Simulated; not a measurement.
Isolated molecules relaxed with PBE0-D4/def2-TZVP; ΔE leaves out vibrations. CBS: MP2 limit from def2 TZ/QZ plus the TZ coupled-cluster correction, frozen cores. DFT in def2-TZVPP. B3LYP here is the variant with VWN-RPA as its local correlation; programs differ in this.

`[AlH2][SiH]1C[SiH2]N1` + `[SiH3][SiH2]Cl` → `[AlH2][SiH]([SiH3])Cl` + `C1[SiH2]N[SiH2]1`  (formal exchange of groups at the Al–Si bond)

(1) Is it downhill or uphill in electronic energy at CCSD(T)/CBS, and by how much? (Best estimate.)

(2) What do these levels give: PBE0-D4, ωB97X-V, ωB97M-V, r2SCAN, B3LYP, SCS-MP2/def2-TZVPP, CCSD/def2-TZVPP, CCSD(T)/def2-TZVPP, MP2/def2-QZVPP, HF/CBS(def2), MP2/CBS(def2), CCSD/CBS(def2)? (An estimate is asked.)

Largest T1 diagnostic among the species: 0.012.

Answers

(1) The program gave: Downhill: ΔE = -4.4 kcal/mol.

(2) The program gave: PBE0-D4 -4.4, ωB97X-V -4.2, ωB97M-V -4.7, r2SCAN -4.6, B3LYP -4.1, SCS-MP2/def2-TZVPP -4.2, CCSD/def2-TZVPP -4.2, CCSD(T)/def2-TZVPP -4.2, MP2/def2-QZVPP -4.6, HF/CBS(def2) -4.2, MP2/CBS(def2) -4.7, CCSD/CBS(def2) -4.4 kcal/mol.

Wall-clock times of runs on species here (8 to 13 atoms): PBE0-D4/def2-TZVPP single point (4 runs), 2.5 to 6.5 s each; CCSD(T)/def2-TZVPP single point (4 runs), 23 s to 8.8 min each. They ran on 2 to 4 threads of Arm Neoverse V1 or Arm Neoverse V2 (where recorded). Some hosts were shared, so the times are rough. The program was a development build.
